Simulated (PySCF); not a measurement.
**AcB: from constants to spectrum**

UHF-CCSD(T) constants of AcB, quintet, about 0.1 electrons in the 5f shell (Mulliken) (PySCF, spin-free X2C with a Gaussian nucleus, basis sets Ac ANO-RCC-VDZP, B ANO-RCC-VDZP; masses 227.0277 and 11.0093 u):

```
ωe                     : 507.0 cm⁻¹
ωexe                   : 1.9 cm⁻¹
Be                     : 0.26256 cm⁻¹
αe                     : 0.00134 cm⁻¹
D (centrifugal)        : 2.82e-07 cm⁻¹
De to Ac (6d1 7s2) + B : 1.91 eV
```

Q: Give the vibrational terms G(v) and spacings up to v = 6.

A: G(v) = ωe(v+½) − ωexe(v+½)².

```csv
v,G(v) (cm⁻¹),G(v) − G(v−1),Bv (cm⁻¹)
0,253.0,,0.2619
1,756.2,503.2,0.2606
2,1255.6,499.4,0.2592
3,1751.2,495.6,0.2579
4,2243.0,491.8,0.2565
5,2731.0,488.0,0.2552
6,3215.2,484.2,0.2539
```

A state of this spin cannot dissociate to the ground-state fragments, so its own limit lies higher than the one that De refers to.

Correlated steps freeze 35 core orbitals. Correlated levels converge slowly with the basis: in double zeta they bind strong bonds too weakly, by up to about 1 eV, and carry superposition errors of some tenths. These are scalar-relativistic numbers at best; spin–orbit coupling would shift them, the dissociation energy most. With d or f electrons several states lie close, and the lowest PBE0 determinant need not be the measured ground state.
